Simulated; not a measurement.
Consider the ligand exchange at the Hf–F bond: `[OH][Hf]([F])([Cl])[Cl]` + CH₃NH₂ → `C[NH][Hf]([OH])([Cl])[Cl]` + H–F.

Program: an electronic-structure code. Geometries: PBE0-D4/def2-TZVP. ΔE: electronic, gas phase. CCSD(T)/CBS is the MP2 limit (def2-TZVPP, def2-QZVPP) plus CCSD(T) − MP2 in def2-TZVPP, frozen cores. This one scheme is used for every species. DFT in def2-TZVPP. def2 core potentials past Kr. For Hf outer-core shells are correlated without core-valence functions, which leaves a few kJ/mol of doubt a bond. One conformer a species, not always the lowest.

CCSD(T)/CBS gives +1.01 eV.

(1) Another level gave +1.14 eV. Which?
A. r2SCAN0/def2-TZVPP
B. HF/def2-TZVPP
C. MP2/def2-TZVPP
D. LDA (SPW92)/def2-TZVPP

Largest T1 diagnostic among the species: 0.015.

Results:

(1) A. r2SCAN0 1.14, LDA (SPW92) 1.04, HF/def2-TZVPP 1.28, MP2/def2-TZVPP 0.95 eV.

At CCSD(T), def2-SVP lies +0.10 eV from the extrapolated value and def2-TZVPP −0.01 eV. The D4 term adds −0.10 eV with B3LYP and −0.06 eV with PBE0; it sums over pairs of atoms, weighted by their polarisabilities, and B3LYP, whose exchange is more repulsive, gets the larger term. In def2-TZVPP, CCSD(T) changes the Hartree–Fock value by −0.27 eV (the triples alone add −0.04 eV) and MP2 changes it by −0.33 eV.

B3LYP here is the variant with VWN-RPA as its local correlation; programs differ in this.

CCSD(T)/CBS has its own doubt, a few kJ/mol and more with outer-core shells, so smaller differences from it don't rank the levels.

Wall-clock times of runs on species here (2 to 11 atoms): PBE0-D4/def2-TZVPP single point (4 runs), 0.15 to 6.5 s each on 2 threads, plus one NVIDIA H100 GPU for one of the runs; PBE0-D4/def2-TZVP vibrational analysis (4 runs), 1.2 s to 2.5 min each on 2 threads, plus one NVIDIA H100 GPU for one of the runs. The processor was AMD EPYC 7R13 (where recorded). Some hosts and some GPUs were shared, so the times are rough. The program was a development build.
